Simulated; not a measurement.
Results of a calculation; reference values are marked as such.
All-electron atom: neutral hassium in [Rn] 5f14 6d6 7s2.

Level of theory: scalar-relativistic Kohn-Sham, SOGGA, spin-polarised, spherical densities, finite nucleus; open shells are filled with parallel spins first (spin-orbit coupling, left out, can overturn this in heavy ions); Fermi nuclear charge, rms radius 5.97 fm (estimated from 0.836 A^(1/3) + 0.57 fm) (a radial shooting solver on a logarithmic mesh with Libxc functionals).

Energy parts (eV):
| part | energy |
|---|---|
| total | -1156887.86 |
| kinetic | 1485574.30 |
| electron-nucleus | -3042742.57 |
| Hartree | 417319.85 |
| exchange-correlation | -17039.44 |

Orbitals (lengths in bohr, moments of r in powers of bohr; <r^-3> diverges for s and p1/2):
[
 {"orbital": "1s down", "occ.": "1", "eigenvalue (eV)": "-174070.2", "<1/r>": "170.5", "<r^2>": "0.0001599", "<r^-3>": "-"},
 {"orbital": "1s up", "occ.": "1", "eigenvalue (eV)": "-174070.2", "<1/r>": "170.5", "<r^2>": "0.0001599", "<r^-3>": "-"},
 {"orbital": "2s up", "occ.": "1", "eigenvalue (eV)": "-34805.81", "<1/r>": "40.29", "<r^2>": "0.002336", "<r^-3>": "-"},
 {"orbital": "2s down", "occ.": "1", "eigenvalue (eV)": "-34805.71", "<1/r>": "40.29", "<r^2>": "0.002336", "<r^-3>": "-"},
 {"orbital": "2p up", "occ.": "3", "eigenvalue (eV)": "-26824.32", "<1/r>": "29.84", "<r^2>": "0.002341", "<r^-3>": "97400"},
 {"orbital": "2p down", "occ.": "3", "eigenvalue (eV)": "-26824.23", "<1/r>": "29.84", "<r^2>": "0.002341", "<r^-3>": "97400"},
 {"orbital": "3s up", "occ.": "1", "eigenvalue (eV)": "-9226.350", "<1/r>": "14.50", "<r^2>": "0.01512", "<r^-3>": "-"},
 {"orbital": "3s down", "occ.": "1", "eigenvalue (eV)": "-9226.312", "<1/r>": "14.50", "<r^2>": "0.01512", "<r^-3>": "-"},
 {"orbital": "3p up", "occ.": "3", "eigenvalue (eV)": "-7084.309", "<1/r>": "11.65", "<r^2>": "0.01764", "<r^-3>": "25220"},
 {"orbital": "3p down", "occ.": "3", "eigenvalue (eV)": "-7084.271", "<1/r>": "11.65", "<r^2>": "0.01764", "<r^-3>": "25220"},
 {"orbital": "3d up", "occ.": "5", "eigenvalue (eV)": "-5678.473", "<1/r>": "10.55", "<r^2>": "0.01498", "<r^-3>": "2337"},
 {"orbital": "3d down", "occ.": "5", "eigenvalue (eV)": "-5678.405", "<1/r>": "10.55", "<r^2>": "0.01498", "<r^-3>": "2337"},
 {"orbital": "4s up", "occ.": "1", "eigenvalue (eV)": "-2573.870", "<1/r>": "6.351", "<r^2>": "0.06775", "<r^-3>": "-"},
 {"orbital": "4s down", "occ.": "1", "eigenvalue (eV)": "-2573.790", "<1/r>": "6.351", "<r^2>": "0.06775", "<r^-3>": "-"},
 {"orbital": "4p up", "occ.": "3", "eigenvalue (eV)": "-1879.483", "<1/r>": "5.267", "<r^2>": "0.08401", "<r^-3>": "7197"},
 {"orbital": "4p down", "occ.": "3", "eigenvalue (eV)": "-1879.409", "<1/r>": "5.267", "<r^2>": "0.08400", "<r^-3>": "7197"},
 {"orbital": "4d up", "occ.": "5", "eigenvalue (eV)": "-1344.068", "<1/r>": "4.726", "<r^2>": "0.09058", "<r^-3>": "625.4"},
 {"orbital": "4d down", "occ.": "5", "eigenvalue (eV)": "-1343.981", "<1/r>": "4.726", "<r^2>": "0.09058", "<r^-3>": "625.4"},
 {"orbital": "4f up", "occ.": "7", "eigenvalue (eV)": "-831.5447", "<1/r>": "4.376", "<r^2>": "0.08289", "<r^-3>": "146.4"},
 {"orbital": "4f down", "occ.": "7", "eigenvalue (eV)": "-831.4621", "<1/r>": "4.376", "<r^2>": "0.08288", "<r^-3>": "146.4"},
 {"orbital": "5s up", "occ.": "1", "eigenvalue (eV)": "-637.5955", "<1/r>": "2.991", "<r^2>": "0.2656", "<r^-3>": "-"},
 {"orbital": "5s down", "occ.": "1", "eigenvalue (eV)": "-637.4077", "<1/r>": "2.991", "<r^2>": "0.2656", "<r^-3>": "-"},
 {"orbital": "5p up", "occ.": "3", "eigenvalue (eV)": "-409.0493", "<1/r>": "2.478", "<r^2>": "0.3520", "<r^-3>": "1993"},
 {"orbital": "5p down", "occ.": "3", "eigenvalue (eV)": "-408.8837", "<1/r>": "2.478", "<r^2>": "0.3520", "<r^-3>": "1992"},
 {"orbital": "5d up", "occ.": "5", "eigenvalue (eV)": "-217.9113", "<1/r>": "2.104", "<r^2>": "0.4599", "<r^-3>": "150.1"},
 {"orbital": "5d down", "occ.": "5", "eigenvalue (eV)": "-217.7420", "<1/r>": "2.105", "<r^2>": "0.4594", "<r^-3>": "150.1"},
 {"orbital": "6s up", "occ.": "1", "eigenvalue (eV)": "-104.8130", "<1/r>": "1.316", "<r^2>": "1.177", "<r^-3>": "-"},
 {"orbital": "6s down", "occ.": "1", "eigenvalue (eV)": "-103.9489", "<1/r>": "1.323", "<r^2>": "1.166", "<r^-3>": "-"},
 {"orbital": "6p up", "occ.": "3", "eigenvalue (eV)": "-47.7024", "<1/r>": "1.005", "<r^2>": "1.893", "<r^-3>": "349.5"},
 {"orbital": "6p down", "occ.": "3", "eigenvalue (eV)": "-46.0463", "<1/r>": "1.015", "<r^2>": "1.866", "<r^-3>": "358.3"},
 {"orbital": "5f up", "occ.": "7", "eigenvalue (eV)": "-42.8384", "<1/r>": "1.625", "<r^2>": "0.7606", "<r^-3>": "23.30"},
 {"orbital": "5f down", "occ.": "7", "eigenvalue (eV)": "-42.4230", "<1/r>": "1.631", "<r^2>": "0.7507", "<r^-3>": "23.48"},
 {"orbital": "7s up", "occ.": "1", "eigenvalue (eV)": "-8.3026", "<1/r>": "0.4635", "<r^2>": "8.437", "<r^-3>": "-"},
 {"orbital": "7s down", "occ.": "1", "eigenvalue (eV)": "-6.5834", "<1/r>": "0.4421", "<r^2>": "9.346", "<r^-3>": "-"},
 {"orbital": "6d up", "occ.": "5", "eigenvalue (eV)": "-5.9308", "<1/r>": "0.6289", "<r^2>": "5.013", "<r^-3>": "12.23"},
 {"orbital": "6d down", "occ.": "1", "eigenvalue (eV)": "-3.8052", "<1/r>": "0.6145", "<r^2>": "5.575", "<r^-3>": "11.85"}
]

The highest occupied level is 6d down at -3.805 eV. Summed over all electrons, <r^2> = 82.87 bohr^2, which gives a Langevin (diamagnetic) susceptibility term of -65.6 x 10^-6 cm^3/mol.

Time and hardware: the calculation behind this took 0.35 s of wall time on one thread (processor not recorded).
